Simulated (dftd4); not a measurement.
The dftd4 input:
```
$ dftd4 mol.xyz --func b3lyp --charge -1 --json dftd4.json --noedisp --property

# file mol.xyz
3

O      0.00000000     0.31146300     1.00926000
C      0.00000000     0.31146300    -0.21085500
H      0.00000000    -0.62292700    -0.79840500
```

### Question
Give the dispersion energy at the level D4 for b3lyp (dftd4).

### Answer
-0.99 kcal/mol

### Question
What is the computed partial charges in atom order (D4 for b3lyp)?

### Answer
O1 -0.69, C2 -0.30, H3 -0.01
